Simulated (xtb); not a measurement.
CH9AlO2Si2, triplet, at the geometry of the source list (GFN-xTB shapes and energies of metal compounds can be far from the true ones) (a higher spin typed on purpose: for a closed-shell molecule this is an excited state); GFN2-xTB with ALPB(water) run with xtb.

Starting point, a job that works:

Here is a job for xtb.
```
$ xtb mol.xyz --gfn 2 --chrg 0 --uhf 2 --alpb water --json

# file mol.xyz
15

Al     0.23320000     0.34140000     0.33050000
C      1.06240000     1.71050000     1.50460000
H      1.71880000     1.27540000     2.25640000
H      0.28880000     2.28290000     2.01720000
H      1.64360000     2.42470000     0.92000000
O     -0.89230000     0.82120000    -0.81940000
Si    -1.96860000     1.22190000    -1.97150000
H     -3.29470000     0.88970000    -1.44550000
H     -1.65000000     0.45990000    -3.18450000
H     -1.81570000     2.66310000    -2.18920000
O      0.60780000    -1.29360000     0.44710000
Si     0.94690000    -2.88110000     0.51610000
H     -0.28510000    -3.57150000     0.90400000
H      1.99350000    -3.05390000     1.52560000
H      1.41140000    -3.29080000    -0.81140000
```

It converges to -19.45630 Eh.

Edit:
```diff
-$ xtb mol.xyz --gfn 2 --chrg 0 --uhf 2 --alpb water --json
+$ xtb mol.xyz --gfn 3 --chrg 0 --uhf 2 --alpb water --json
```

**Question.** Predict the outcome of the edited job.

**Answer.** --gfn 3 names no method. The program accepts it and gives the same energy as the correct input, -19.45630 Eh, so here the slip does no harm.

Edit:
```diff
 # file mol.xyz
-15
+16
+C     1.06240000    1.71050000    1.50460000
```

**Question.** What does the program do after this edit?

**Answer.** The line of atom 2 was pasted twice. The program stops before any SCF cycle: `-1- Found *very* short distance of  0.000E+00 for C2-C3`.

Edit:
```diff
-C      1.06240000     1.71050000     1.50460000
+Cc     1.06240000    1.71050000    1.50460000
```

**Question.** What does the program do after this edit?

**Answer.** The element symbol of atom 2 was typed as Cc. The program stops before any SCF cycle: `-1- Error: Cannot map symbol to atomic number`.

Edit:
```diff
-C      1.06240000     1.71050000     1.50460000
+C     1.06240000    1.71050000
```

**Question.** Predict the outcome of the edited job.

**Answer.** The z coordinate of atom 2 was lost. The program stops before any SCF cycle: `-1- Error: Could not parse coordinates from xyz file`.
